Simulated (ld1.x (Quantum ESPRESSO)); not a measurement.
PBE RRKJ dataset for iodine (I), fully relativistic all-electron reference.

ld1.x (Quantum ESPRESSO) 7.5 was run on this input:

```
&input
   title='I', zed=53., rel=2, dft='PBE', iswitch=3,
   config='[Kr] 4d10 5s2 5p5 5d-2', rel_dist='average',
   nld=5, rlderiv=1.65, eminld=-3.0, emaxld=5.0, deld=0.02
 /
 &inputp
   pseudotype=2, tm=.false., rho0=0.02, lloc=-1, rcloc=0.75,
   nlcc=.true., new_core_ps=.true.,
   file_pseudopw='I.UPF', file_wfcaegen='ae.wfc', file_wfcncgen='nc.wfc', file_beta='beta', file_chi='chi'
 /
3
5S  1  0   2.00   0.00  1.35  1.35  0.0
5P  2  1   5.00   0.00  0.90  0.90  0.0
5D  3  2  -2.00   0.05  1.50  1.50  0.0
 &test
   configts(1)='5s2 5p5'
 /
```

Command:

```bash
ld1.x < I.in > I.out
```

Output (shortened: banner, matrices, multipoles, cross overlaps and the repeated all-electron block are left out):

```
[... start of the log left out ...]
     s(5P/5P) =  1.000000  <r> =   2.5165  <r2> =    7.3367  r(max) =   2.0487

     ------------------------ End of All-electron run ------------------------

     --------------------- Generating NC pseudopotential ---------------------

      Generating local potential from pseudized AE potential:
      Matching radius rcloc =   0.7500

      Local pseudo, rcloc= 0.744 Estimated cut-off energy=    44.29 Ry

      Computing core charge for nlcc:

       r > 1.41 : true rho core
      Core charge pseudized with two Bessel functions
      Integrated core pseudo-charge :  17.11

     Fully relativistic calculation: |psi|^2

     Wfc 5S LC norm =  0.99988511 SC norm =  0.00010719 missing  0.00000770

     Wfc 5P LC norm =  0.99992297 SC norm =  0.00007616 missing  0.00000087

     Wfc 5P LC norm =  0.99993044 SC norm =  0.00005828 missing  0.00001128
     Message from routine compute phi:
     negative determinant

      ld=   1.084654 f2ae -2.927638 faenor  0.156516
           0        1248        1247   99.953800721133646

 %%%%%%%%%%%%%%%%%%%%%%%%%%%%%%%%%%%%%%%%%%%%%%%%%%%%%%%%%%%%%%%%%%%%%%%%%%%%%%
     Error in routine compute_chi (1):
     n is too large
 %%%%%%%%%%%%%%%%%%%%%%%%%%%%%%%%%%%%%%%%%%%%%%%%%%%%%%%%%%%%%%%%%%%%%%%%%%%%%%

     stopping ...
```

The run stopped because the Bessel-function wave could not be built (negative determinant in compute_phi), and the routine for χ then failed on it.

The run took about 0.13 s on one core of a shared server CPU.
